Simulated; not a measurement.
Consider the formal exchange of groups at a Te–B bond: `C[B]([GaH2])[TeH]` + `C=C=O` → `O=C=C[TeH]` + `C[BH][GaH2]`.

Gas-phase electronic energies from the program, PBE0-D4/def2-TZVP geometries. CBS: MP2 limit from def2 TZ/QZ plus the TZ coupled-cluster correction, frozen cores. This one scheme is used for every species. DFT in def2-TZVPP. B3LYP here is the variant with VWN-RPA as its local correlation; programs differ in this. HSE06 is defined as in plane-wave codes. Elements past krypton have def2 core potentials. For Ga, Te outer-core shells are correlated without core-valence functions, which leaves a few kJ/mol of doubt a bond. Scalar relativity is left out up to krypton.

| level | ΔE (kcal/mol) | difference from CCSD(T)/CBS |
| --- | --- | --- |
| PBE-D4 | 26.4 | -0.3 |
| revPBE-D4 | 25.7 | -1.0 |
| r2SCAN-D4 | 26.4 | -0.3 |
| B97M-V | 24.8 | -1.9 |
| PBE0-D4 | 26.4 | -0.3 |
| B3LYP-D4 | 24.8 | -1.9 |
| r2SCANh-D4 | 26.4 | -0.3 |
| r2SCAN0-D4 | 26.5 | -0.2 |
| HSE06-D4 | 26.4 | -0.3 |
| BHLYP-D4 | 25.2 | -1.5 |
| ωB97X-V | 24.1 | -2.6 |
| ωB97M-V | 24.4 | -2.3 |
| B2PLYP | 24.8 | -1.9 |
| PBE-QIDH | 26.4 | -0.3 |
| revPBE | 24.9 | -1.8 |
| BLYP | 23.2 | -3.5 |
| r2SCAN | 26.2 | -0.5 |
| PBE0 | 25.7 | -1.0 |
| B3LYP | 23.6 | -3.1 |
| r2SCANh | 26.2 | -0.5 |
| r2SCAN0 | 26.2 | -0.5 |
| BHLYP | 23.5 | -3.2 |
| CAM-B3LYP | 23.4 | -3.3 |
| LC-ωPBE | 24.4 | -2.3 |
| RPA@PBE/def2-TZVPP | 25.2 | -1.5 |
| HF/def2-SVP | 24.1 | -2.6 |
| MP2/def2-SVP | 27.5 | 0.8 |
| CCSD/def2-SVP | 27.3 | 0.6 |
| CCSD(T)/def2-SVP | 27.8 | 1.1 |
| HF/def2-TZVPP | 22.2 | -4.5 |
| MP2/def2-TZVPP | 26.6 | -0.1 |
| SCS-MP2/def2-TZVPP | 24.8 | -1.9 |
| CCSD/def2-TZVPP | 25.4 | -1.3 |
| CCSD(T)/def2-TZVPP | 26.2 | -0.5 |
| HF/def2-QZVPP | 21.8 | -4.9 |
| MP2/def2-QZVPP | 26.8 | 0.1 |
| SCS-MP2/def2-QZVPP | 25.0 | -1.7 |
| HF/CBS(def2) | 21.7 | -5.0 |
| MP2/CBS(def2) | 27.1 | 0.4 |
| CCSD/CBS(def2) | 25.9 | -0.8 |
| CCSD(T)/CBS | 26.7 | 0 |

Largest T1 diagnostic among the species: 0.016.

The D4 term adds +1.2 kcal/mol with B3LYP and +0.7 kcal/mol with PBE0; it sums over pairs of atoms, weighted by their polarisabilities, and B3LYP, whose exchange is more repulsive, gets the larger term. Leaving LDA and LC-ωPBE aside and taking each functional with its dispersion term where it has one, the values spread over 2.4 kcal/mol, from ωB97X-V to r2SCAN0-D4. LDA lies +1.9 kcal/mol from PBE without D4.

CCSD(T)/CBS has its own doubt, a few kJ/mol and more with outer-core shells, so smaller differences from it don't rank the levels.

Wall times of runs on species here (5 to 10 atoms): HSE06-D4/def2-TZVPP single point, 0.95 s on 2 threads; LC-wPBE/def2-TZVPP single point (3 runs), 1.9 to 3.4 s each on 2 to 4 threads; B3LYP-D4/def2-TZVPP single point (4 runs), 1.1 to 6.5 s each on 2 to 4 threads; wB97X-V/def2-TZVPP single point (4 runs), 2.4 to 11 s each on 2 to 4 threads; MP2/def2-QZVPP single point (2 runs), 9.5 to 29 s each on 2 to 4 threads; PBE0-D4/def2-TZVP vibrational analysis (4 runs), 21 s to 3.2 min each on 2 to 4 threads. They ran on various AMD EPYC and Arm Neoverse processors (where recorded). Some hosts were shared with other jobs. The program was a development build.
